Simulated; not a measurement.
Values are calculated unless marked as measured or tabulated.
Species: Tl3+. Configuration: [Xe] 4f14 5d10 (the NIST ground configuration).

Level of theory: scalar-relativistic Kohn-Sham, TASK exchange with Perdew-Wang LDA correlation, spin-polarised, spherical densities, finite nucleus; meta-GGA in the generalised Kohn-Sham scheme; Fermi nuclear charge, rms radius 5.4759 fm (a radial shooting solver on a logarithmic mesh with Libxc functionals).

Energy parts (hartree):
| part | energy |
|---|---|
| total | -20238.8675 |
| kinetic | 22780.6175 |
| electron-nucleus | -50384.1757 |
| Hartree | 7739.9839 |
| exchange-correlation | -375.2932 |

Orbitals (lengths in bohr, moments of r in powers of bohr; r(max) is where P^2 peaks; r(90%) holds 90 % of the orbital's charge):
orbital  occ.  eigenvalue (hartree)  r(90%)      <r>   r(max)   <1/r>
1s          2             -3150.280  0.0299  0.01633  0.01004   99.36
2s          2             -563.1907   0.107  0.06880  0.05816   23.34
2p          6             -484.6768   0.102  0.06238  0.04833   20.59
3s          2             -135.7382   0.261   0.1777   0.1640   8.657
3p          6             -113.0668   0.268   0.1794   0.1638   7.852
3d         10             -89.45584   0.252   0.1626   0.1335   7.370
4s          2             -31.39951   0.562   0.3922   0.3693   3.720
4p          6             -23.92890   0.606   0.4180   0.3893   3.351
4d         10             -15.11648   0.656   0.4401   0.3957   3.009
4f         14              -5.33885   0.745   0.4676   0.3583   2.606
5s          2              -6.05584    1.26   0.8815   0.8100   1.548
5p          6              -3.99316    1.46    1.010   0.9063   1.321
5d         10              -1.64940    1.98    1.320    1.107  0.9889

The highest occupied level is 5d at -44.882 eV. The electron density at the nucleus is 2.732e+06 e/bohr^3 (large components only). For comparison, the ionisation energy in NIST's Atomic Spectra Database is 51.14 eV (measured). In exact Kohn-Sham theory the highest level is minus the ionisation energy, but local and semilocal functionals leave it too shallow, through self-interaction and a potential that decays too fast; potentials with the right tail come closer.

Beside tabulated values, note that scalar-relativistic runs lack spin-orbit coupling.

Run time: the run behind this took 0.37 s on one thread (processor not recorded).
